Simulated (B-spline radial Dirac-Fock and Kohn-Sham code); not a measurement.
**Dipole and non-dipole photoemission parameters of Db³⁺ 6s**

System: the Db³⁺ ion, [Rn] 5f14 6d2 (predicted ground configuration); threshold 118.3 eV (orbital energy of the model). Model: Dirac-Hartree-Slater photoionisation with a Latter tail; cross sections with all multipoles, angular parameters from the dipole term and its interference with E2. Program: a radial finite-basis atomic code.

Input of the calculation (task.json; shells as n, l, electrons):

```json
{"items": [{
  "Z": 105,
  "q": 3,
  "cfg": [[1, 0, 2], [2, 0, 2], [2, 1, 6], [3, 0, 2], [3, 1, 6], [3, 2, 10], [4, 0, 2], [4, 1, 6], [4, 2, 10], [4, 3, 14], [5, 0, 2], [5, 1, 6], [5, 2, 10], [5, 3, 14], [6, 0, 2], [6, 1, 6], [6, 2, 2]],
  "A": 268,
  "rrms": 5.9599,
  "do": "xps",
  "hv": [65.6, 71.1, 78.8, 87.3, 118.0, 134.0, 154.0, 170.0, 186.0, 201.0, 228.0, 555.0, 800, 1020.0, 1253.6, 1486.9, 1770.0, 1840.0, 1940.0, 2000, 2110.0, 2984.4, 3400.0, 4950.0, 5414.7, 5780.0, 9990.0, 12000, 15000]
}]}
```

Command: `python xray2_run.py task.json out`

```
hν (eV)  σ (kb)       β       γ
    134     130  -0.561   0.115
    154    91.7  -0.695   0.038
    170    73.4  -0.746  -0.008
    186    60.8  -0.756  -0.040
    201    52.3  -0.739  -0.058
    228    41.9  -0.670  -0.068
    555    11.4   0.300   0.254
    800    7.00   0.647   0.451
   1020    5.01   0.837   0.575
 1253.6    3.73   0.972   0.665
 1486.9    2.91   1.068   0.729
   1770       ?       ?       ?
   1840    2.11   1.171   0.787
   1940    1.95   1.194   0.797
   2000    1.86   1.206   0.801
   2110    1.71   1.228   0.808
 2984.4   0.997   1.351   0.809
   3400   0.812   1.391   0.790
   4950   0.442   1.490   0.673
 5414.7   0.380   1.510   0.629
   5780   0.340   1.524   0.593
   9990   0.132   1.618   0.223
  12000  0.0954   1.643   0.090
  15000  0.0634   1.669  -0.058
```

Q: Give the values at 1770 eV.

A: σ = 2.24 kb, β = 1.154, γ = 0.778.
